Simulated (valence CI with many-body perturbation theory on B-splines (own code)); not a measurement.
**Sensitivity of CI+MBPT for Bh³⁶⁺**

Computed by relativistic CI+MBPT: three valence electrons over a frozen Dirac-Fock core [Xe] 4f14, radial functions for each j: 6 s, 6 p, 5 d, 5 f, 1 g, with the one-electron correlation potential Σ1 (screened to all orders), the two-electron term Σ2, the three-electron term Σ3, Breit, model QED; selected single and double excitations, second order for the rest, scaled by the run's own slope (own B-spline code, finite nucleus).

The last digits are not significant, and no measured levels were compared; by estimate large intervals hold to a few tenths of a per cent, small ones and those within an open d or f shell to about a per cent. Only levels of the ground parity were solved; by the run's estimate the other parity begins above the list, which can be wrong where configurations are misplaced.

The reference run has the lowest level (5d3/2^3) J=3/2 and an ionisation energy of 1238.69 eV. Its largest variational space holds 2251 state functions.

Levels are named by their leading jj configuration (3d3/2^4 stands for four electrons in 3d with j = 3/2), which in mixed levels can hold well under half, so a name can repeat and another be missing. Letters in brackets count levels of one name in rising energy.

Changed runs:
A. scale of Σ1 1 → 0; scale of Σ2 1 → 0; three-electron term on → off
B. lowest core n in screening and Σ2 4 → 2; QED terms on → off
C. highest l with Σ1, explicit Σ2 and valence Breit (higher l get mean screening factors) 3 → 2; logarithmic knot step 0.27 → 0.2
D. Davidson iteration limit 60 → 2 (bad on purpose)

Excitation energies of the reference run in cm⁻¹, and shifts in cm⁻¹:

```tsv
Level	Reference	A	B	C	D
(5d3/2^2 5d5/2) J=5/2 [a]	223785	-2565	-525	-90	0
(5d3/2^2 5d5/2) J=3/2	236523	-2300	-532	-30	0
(5d3/2^2 5d5/2) J=1/2	249979	-2064	-540	+44	0
(5d3/2^2 5d5/2) J=9/2	250062	-459	-533	+23	0
(5d3/2^2 5d5/2) J=7/2	250126	-1000	-539	+38	0
(5d3/2^2 5d5/2) J=5/2 [b]	306315	-284	-578	+392	0
(5d3/2 5d5/2^2) J=7/2 [a]	469348	-5039	-1049	+3.5	0
(5d3/2 5d5/2^2) J=9/2	482523	-4096	-1059	+36	0
(5d3/2 5d5/2^2) J=3/2 [a]	491567	-5432	-1060	+219	0
(5d3/2 5d5/2^2) J=1/2	498750	-5335	-1066	+202	0
(5d3/2 5d5/2^2) J=5/2 [a]	499824	-3535	-1072	+150	0
(5d3/2 5d5/2^2) J=11/2	505622	-2256	-1068	+161	0
Ionisation energy (eV)	1238.69	-3.90	-0.12	-0.037	0
```

Run D: The Davidson iterations stopped at their limit.

Timing: 5 timed runs behind this (1 unconverged or failed) lasted 53 s to 1.8 min of wall time each (median 56 s), on one thread of Arm Neoverse V1. The hosts were shared with other jobs, which can slow a run.
